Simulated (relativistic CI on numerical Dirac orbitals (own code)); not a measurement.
**Energy levels of Mt LXXIV**

Computed by Dirac-Coulomb-Breit CI, separate exchange-only KLI orbitals for each configuration, model QED, unscaled Slater integrals (own radial code, finite nucleus).

Configurations in the expansion (outside the closed core [Ar] 3d10): 4s2 4p6, 4s2 4p5 4d, 4s2 4p5 4f, 4s 4p6 4d, 4s 4p6 4f, 4s2 4p5 5s, 4p6 4d2, 4p5 4d3, 4p5 4d2 4f, 4p5 4d2 5s, 4p6 4f2, 4p5 4d 4f2, 4p5 4f3, 4p5 4f2 5s. Double excitations out of closed p, d and f shells are left out; levels of such configurations are missing from the list, as are those of other unlisted configurations, and high levels can miss mixing partners.

| No. | Configuration | Term | J | E (eV) | % | jj configuration (%) |
| --- | --- | --- | --- | --- | --- | --- |
| 1 | 4s2 4p6 | 1S | 0 | 0.00 | 100 | closed (100) |
| 2 | 4s2 4p5 4d | 3P° | 0 | 279.47 | 100 | 4p3/2^3 4d3/2 (100) |
| 3 | 4s2 4p5 4d | 3P° | 1 | 290.37 | 62 | 4p3/2^3 4d3/2 (99) |
| 4 | 4s2 4p5 4d | 3F° | 3 | 292.42 | 54 | 4p3/2^3 4d3/2 (100) |
| 5 | 4s2 4p5 4d | 3D° | 2 | 295.17 | 53 | 4p3/2^3 4d3/2 (100) |
| 6 | 4s2 4p5 4d | 3F° | 4 | 430.44 | 100 | 4p3/2^3 4d5/2 (100) |
| 7 | 4s2 4p5 4d | 1D° | 2 | 434.92 | 47 | 4p3/2^3 4d5/2 (100) |
| 8 | 4s2 4p5 4d | 3D° | 3 | 443.99 | 70 | 4p3/2^3 4d5/2 (100) |
| 9 | 4s2 4p5 4d | 1P° | 1 | 474.80 | 59 | 4p3/2^3 4d5/2 (99) |
| 10 | 4s2 4p5 4f | 3D | 1 | 766.03 | 100 | 4p3/2^3 4f5/2 (100) |
| 11 | 4s2 4p5 4f | 3G | 4 | 775.13 | 54 | 4p3/2^3 4f5/2 (100) |
| 12 | 4s2 4p5 4f | 3D | 2 | 776.49 | 53 | 4p3/2^3 4f5/2 (97) |
| 13 | 4s2 4p5 4f | 3F | 3 | 781.18 | 51 | 4p3/2^3 4f5/2 (100) |
| 14 | 4s2 4p5 4f | 3G | 5 | 817.14 | 100 | 4p3/2^3 4f7/2 (100) |
| 15 | 4s2 4p5 4f | 1F | 3 | 822.89 | 44 | 4p3/2^3 4f7/2 (100) |
| 16 | 4s2 4p5 4f | 3F | 4 | 829.02 | 71 | 4p3/2^3 4f7/2 (100) |
| 17 | 4s2 4p5 4f | 1D | 2 | 829.52 | 63 | 4p3/2^3 4f7/2 (97) |
| 18 | 4s2 4p5 4d | 3F° | 2 | 1078.81 | 74 | 4p1/2 4p3/2^4 4d3/2 (100) |
| 19 | 4s2 4p5 4d | 3D° | 1 | 1111.40 | 47 | 4p1/2 4p3/2^4 4d3/2 (100) |
| 20 | 4s2 4p5 4d | 3P° | 2 | 1224.78 | 47 | 4p1/2 4p3/2^4 4d5/2 (100) |
| 21 | 4s2 4p5 4d | 3F° | 3 | 1229.12 | 44 | 4p1/2 4p3/2^4 4d5/2 (100) |
| 22 | 4s 4p6 4d | 3D | 1 | 1312.72 | 100 | 4s 4d3/2 (100) |
| 23 | 4s 4p6 4d | 3D | 2 | 1319.14 | 66 | 4s 4d3/2 (99) |
| 24 | 4s 4p6 4d | 3D | 3 | 1454.69 | 99 | 4s 4d5/2 (99) |
| 25 | 4s 4p6 4d | 1D | 2 | 1469.10 | 66 | 4s 4d5/2 (99) |
| 26 | 4s2 4p5 4f | 3G | 3 | 1563.82 | 73 | 4p1/2 4p3/2^4 4f5/2 (100) |
| 27 | 4s2 4p5 4f | 3F | 2 | 1576.23 | 44 | 4p1/2 4p3/2^4 4f5/2 (99) |
| 28 | 4s2 4p5 4f | 3D | 3 | 1612.39 | 53 | 4p1/2 4p3/2^4 4f7/2 (99) |
| 29 | 4s2 4p5 4f | 3G | 4 | 1613.24 | 41 | 4p1/2 4p3/2^4 4f7/2 (100) |
| 30 | 4s 4p6 4f | 3F° | 2 | 1796.80 | 100 | 4s 4f5/2 (100) |
| 31 | 4s 4p6 4f | 3F° | 3 | 1800.34 | 67 | 4s 4f5/2 (99) |
| 32 | 4s2 4p5 5s | 3P° | 2 | 1831.36 | 100 | 4p3/2^3 5s (100) |
| 33 | 4s2 4p5 5s | 1P° | 1 | 1835.31 | 66 | 4p3/2^3 5s (100) |
| 34 | 4s 4p6 4f | 3F° | 4 | 1842.33 | 100 | 4s 4f7/2 (100) |
| 35 | 4s 4p6 4f | 1F° | 3 | 1849.39 | 67 | 4s 4f7/2 (99) |
| 36 | 4s2 4p5 5s | 3P° | 0 | 2625.88 | 100 | 4p1/2 4p3/2^4 5s (100) |
| 37 | 4s2 4p5 5s | 3P° | 1 | 2627.59 | 66 | 4p1/2 4p3/2^4 5s (100) |
| 38 | 4p6 4d2 | 3F | 2 | 2635.00 | 69 | 4d3/2^2 (100) |
| 39 | 4p6 4d2 | 3P | 0 | 2651.62 | 64 | 4d3/2^2 (99) |
| 40 | 4p6 4d2 | 3F | 3 | 2777.04 | 100 | 4d3/2 4d5/2 (100) |
| 41 | 4p6 4d2 | 3P | 2 | 2784.22 | 50 | 4d3/2 4d5/2 (100) |
| 42 | 4p6 4d2 | 1G | 4 | 2787.01 | 77 | 4d3/2 4d5/2 (99) |
| 43 | 4p6 4d2 | 3P | 1 | 2787.18 | 100 | 4d3/2 4d5/2 (100) |
| 44 | 4p5 4d3(2D) | 3D° | 2 | 2915.70 | 28 | 4p3/2^3 4d3/2^3 (99) |
| 45 | 4p5 4d3(2D) | 3P° | 1 | 2921.29 | 24 | 4p3/2^3 4d3/2^3 (98) |

Energies count from the lowest computed level; ° marks odd parity. Percentages are summed over parent terms; the parents shown are those of the largest component, closed shells are left out there. Filled j subshells are mostly left out of the jj labels.

The mean weight of the leading LS term, summed over parents, in these 45 levels is 69 %, and that of the leading jj configuration (from the same eigenvectors) 99 %, so jj coupling describes them better and the LS labels are nominal.

At this charge energies of transitions that change n are usually good to better than 1 %, and those within a shell (Δn = 0) to a few per cent.

LS names give the leading component of a level, which can be under half, so a name can repeat, a term be missing and a line seem to break the LS rules.

The run behind this took 1.9 s of wall time on one thread of Arm Neoverse N1. The host was shared with other jobs, which can slow a run.
